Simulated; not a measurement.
Reactions of C3H7Al (`CC=[CH][AlH2]`).

Isolated molecules relaxed with PBE0-D4/def2-TZVP; ΔE leaves out vibrations. CCSD(T)/CBS is the MP2 limit (def2-TZVPP, def2-QZVPP) plus CCSD(T) − MP2 in def2-TZVPP, frozen cores. Double bonds are as drawn, so ΔE can hold a change between cis and trans. Functionals use def2-TZVPP. B3LYP here is the variant with VWN-RPA as its local correlation; programs differ in this. For Ge outer-core shells are correlated without core-valence functions, which leaves a few kJ/mol of doubt a bond. Scalar relativity is left out up to krypton. Each species was taken in one conformer, which may not be the lowest.

```json
{"reaction": "`C/C=[CH]/[AlH2]` + `N[SiH2][GeH3]` → `[AlH2][NH][SiH2][GeH3]` + `C=CC`", "PBE-D4 (kcal/mol)": "-22.0", "r2SCAN-D4 (kcal/mol)": "-23.2", "B3LYP-D4 (kcal/mol)": "-23.5", "CCSD(T)/CBS(def2) (kcal/mol)": "-23.8"}
{"reaction": "`C/C=[CH]/[AlH2]` + `[OH][Ge][SH]` → `C[S][Ge][OH]` + `C=[CH][AlH2]`", "PBE-D4 (kcal/mol)": "7.2", "r2SCAN-D4 (kcal/mol)": "7.6", "B3LYP-D4 (kcal/mol)": "7.1", "CCSD(T)/CBS(def2) (kcal/mol)": "6.6"}
{"reaction": "`C/C=[CH]/[AlH2]` + `O[SiH2]O` → `O[SiH](O)[AlH2]` + `C=CC`", "PBE-D4 (kcal/mol)": "5.5", "r2SCAN-D4 (kcal/mol)": "8.8", "B3LYP-D4 (kcal/mol)": "8.7", "CCSD(T)/CBS(def2) (kcal/mol)": "9.3"}
{"reaction": "`C/C=[CH]/[AlH2]` + `SBS` → `[AlH2][S]BS` + `C=CC`", "PBE-D4 (kcal/mol)": "-21.8", "r2SCAN-D4 (kcal/mol)": "-21.8", "B3LYP-D4 (kcal/mol)": "-21.6", "CCSD(T)/CBS(def2) (kcal/mol)": "-22.5"}
```

Largest T1 diagnostic: 0.015, for `[OH][Ge][SH]`.

Wall-clock times of runs on species here (5 to 12 atoms): PBE0-D4/def2-TZVPP single point (11 runs), 0.9 to 7.5 s each; B3LYP-D4/def2-TZVPP single point (11 runs), 1.3 to 9.5 s each; MP2/def2-QZVPP single point (10 runs), 4.9 to 36 s each; PBE0-D4/def2-TZVP vibrational analysis (10 runs), 27 s to 3.2 min each. They ran on 2 to 4 threads of various AMD EPYC, Arm Neoverse and Intel Xeon processors (where recorded). Some hosts were shared, and the program was a development build.
